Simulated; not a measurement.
Results of a calculation; reference values are marked as such.
Correlation energies from several functionals, in hartree. Species: Mn2+ [Ar] 3d5; Co24+ [He] 2s1; Ne3+ [He] 2s2 2p3; Lr2+ [Rn] 5f14 7s1; Hs2+ [Rn] 5f14 6d5 7s1. Level of theory: non-relativistic Kohn-Sham, r2SCAN, spin-polarised, spherical densities, point nucleus; meta-GGA in the generalised Kohn-Sham scheme (a radial shooting solver on a logarithmic mesh with Libxc functionals). Every spin shell is full or empty, so the densities are truly spherical. Functionals are evaluated on that one density, not self-consistently.

functional     Mn2+      Co24+      Ne3+     Lr2+     Hs2+
PW92        -1.9773   -0.31699  -0.51027  -11.007  -11.559
PZ          -1.9658   -0.31713  -0.50130  -11.020  -11.569
Wigner      -1.1265   -0.11881  -0.28102  -5.4789  -5.6348
Chachiyo    -1.9389   -0.31389  -0.49353  -10.898  -11.443
PBE         -1.0075  -0.058898  -0.19943  -6.6332  -6.9944
PBEsol      -1.1591  -0.077759  -0.24136  -7.3782  -7.7729
LYP         -1.0337  -0.091805  -0.22653  -5.6495  -5.8881
AM05        -1.8149   -0.27764  -0.45645  -10.431  -10.971
revTPSS     -1.0282  -0.059226  -0.21184  -6.6730  -7.0290
SCAN        -1.0018  -0.061938  -0.20098  -6.6959  -7.0440
r2SCAN      -1.0084  -0.062075  -0.20244  -6.6983  -7.0433
B95         -1.1928   -0.11307  -0.23422  -8.3093  -8.7531

Time and hardware: 5 timed runs behind this took 0.1 to 0.43 s of wall time each (median 0.2 s), on one thread (processor not recorded).
